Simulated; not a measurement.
Q: Successive ionisation energies (eV) of one element, from differences of total energies of ions in their ground configurations, starting at charge 76: 10201.5, 10392.8, 10583.8, 10848.5, 11048.0, 11247.6, 11447.1, 11646.1, 12867.6, 13043.7, 13214.7, 13460.6, 13639.7. Calculated with a radial shooting solver on a logarithmic mesh with Libxc functionals: scalar-relativistic Kohn-Sham, SCAN, spin-polarised, spherical densities, finite nucleus; open shells are filled with parallel spins first (spin-orbit coupling, left out, can overturn this in heavy ions); meta-GGA in the generalised Kohn-Sham scheme; Fermi nuclear charge, rms radius 5.9 fm (estimated from 0.836 A^(1/3) + 0.57 fm). Which element is it?

A: Nobelium (Z = 102). The first species listed is No76+ in [Ar] 3d8, the last No88+ in [Ne] 3s2 3p2.

Cost: 14 timed runs behind this needed 0.13 to 4.2 s of wall time each (median 0.15 s), on one thread (processor not recorded).
